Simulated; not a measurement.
Reactions of `CB(C)[SiH2]Cl`.

Gas-phase electronic energies from the program, PBE0-D4/def2-TZVP geometries. CBS: MP2 limit from def2 TZ/QZ plus the TZ coupled-cluster correction, frozen cores. This one scheme is used for every species. Functionals use def2-TZVPP. B3LYP here is the variant with VWN-RPA as its local correlation; programs differ in this. Triplets are unrestricted, without spin–orbit coupling. One conformer a species, not always the lowest.

| reaction | PBE0-D4 (kJ/mol) | r2SCAN-D4 (kJ/mol) | B2PLYP (kJ/mol) | B3LYP-D4 (kJ/mol) |
| --- | --- | --- | --- | --- |
| `CB(C)[SiH2]Cl` + `[NH2][Al]([SH])[SH]` → `CB(N)[SiH2]Cl` + `[CH3][Al]([SH])[SH]` | -56 | -51 | -54 | -53 |
| `CB(C)[SiH2]Cl` + `C[SiH](N)O` → `CO[SiH](C)N` + `CB[SiH2]Cl` | 113 | 114 | 107 | 105 |
| `CB(C)[SiH2]Cl` → `CB[SiH2]Cl` + `[CH2]` (triplet) | 491 | 473 | 480 | 485 |
| `CB(C)[SiH2]Cl` → `CC([SiH3])BCl` | 35 | 35 | 29 | 33 |
| `CB(C)[SiH2]Cl` + H–F → `CB(C)F` + `[SiH3]Cl` | -160 | -172 | -181 | -172 |
| `CB(C)[SiH2]Cl` + pyrrole → `CB[SiH2]Cl` + `Cc1ccc[nH]1` | 44 | 46 | 42 | 43 |
| `CB(C)[SiH2]Cl` + NH₃ → `CB(C)[SiH2]N` + HCl | 68 | 68 | 65 | 65 |
| `CB(C)[SiH2]Cl` + HCl → `CB(C)Cl` + `[SiH3]Cl` | -113 | -119 | -125 | -117 |
| `CB(C)[SiH2]Cl` + `O=CF` → `CB(C)F` + `O=C[SiH2]Cl` | -125 | -130 | -144 | -137 |
| `CB(C)[SiH2]Cl` + H₂ → `CBC` + `[SiH3]Cl` | -25 | -26 | -42 | -31 |

Question: Give the CCSD(T)/CBS values in the same order. (Best estimate.)

Answer: the program gave: -51, 112, 491, 28, -165, 43, 66, -118, -143, -32 kJ/mol.

Largest T1 diagnostic: 0.016, for `O=CF`.

Wall times of runs on species here (2 to 15 atoms): PBE0-D4/def2-TZVPP single point (22 runs), 0.05 to 5.5 s each on 2 to 4 threads, plus one NVIDIA H100 GPU for one of the runs; PBE0-D4/def2-TZVP vibrational analysis (17 runs), 0.15 s to 3.1 min each on 2 to 4 threads. They ran on various AMD EPYC, Arm Neoverse and Intel Xeon processors (where recorded). Some hosts and some GPUs were shared, so the times are rough. The program was a development build.
